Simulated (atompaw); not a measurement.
## Before and after: PAW (atompaw) potential for radium

* Element: Ra (Z = 88)
* Generator: atompaw 4.2.0.5
* Type: PAW
* Functional: PBE
* Relativity: scalar-relativistic
* Frozen core: [Xe] 4f14 5d10
* Valence charge: 10
* Reference configuration: 6s2 6p6 6d0 7s2 7p0
* Partial waves: 6s (bound): rc 2.85 bohr; 7s (bound): rc 2.35 bohr; 6p (bound): rc 3.00 bohr; 7p (bound, empty): rc 3.00 bohr; 6d (bound, empty): rc 3.00 bohr; 6d channel at 2.7 Ry: rc 3.00 bohr
* Local potential: bessel scheme, radius 2.85 bohr
* Core correction: smooth core density matched at 2.85 bohr
* Augmentation charge: sinc compensation charge, radius 2.40 bohr; PAW radius 3.00 bohr; waves and projectors: custom rrkj gramschmidtortho

Change: local potential ultrasoft scheme with l = 3 at 0 Ry, radius 2.85 bohr.

Cutoffs: the cutoffs (Ry, on a coarse ladder) from which the occupation-weighted sum of valence levels, in a spherical-Bessel basis at the reference potential, stays within 10 and 1 mRy of its value at 400 Ry; they do not see the model core or the augmentation charge, which bear on the density cutoff.

What does the change do?

The potential gets neither clearly harder nor softer (8 Ry and 15 Ry → 8 Ry and 15 Ry); the range in which the s phases agree narrows (upper end 4.8 → 0.4); neither file shows a bound ghost.

| quantity | base | changed |
| --- | --- | --- |
| cutoff, loose | 8 Ry | 8 Ry |
| cutoff, tight | 15 Ry | 15 Ry |
| bound ghosts | none | none |
| s: phases at 3.02 bohr within 0.05 rad from the reference energy up to (Ry; the scan ends near 5) | 4.8 | 0.4 |
| p: phases at 3.02 bohr within 0.05 rad from the reference energy up to (Ry; the scan ends near 5) | 1.4 | 0.9 |
| d: phases at 3.02 bohr within 0.05 rad from the reference energy up to (Ry; the scan ends near 5) | 3.8 | 4.0 |
| lowest overlap eigenvalue by channel | s 0.04, p 0.15, d 0.53 | s 0.22, p 0.11, d 0.34 |

 The cutoffs see the waves, projectors and local potential, not the compensation charge or the core.

Run times: two timed runs behind this needed 13 s of wall time each, on one thread (processor not recorded).
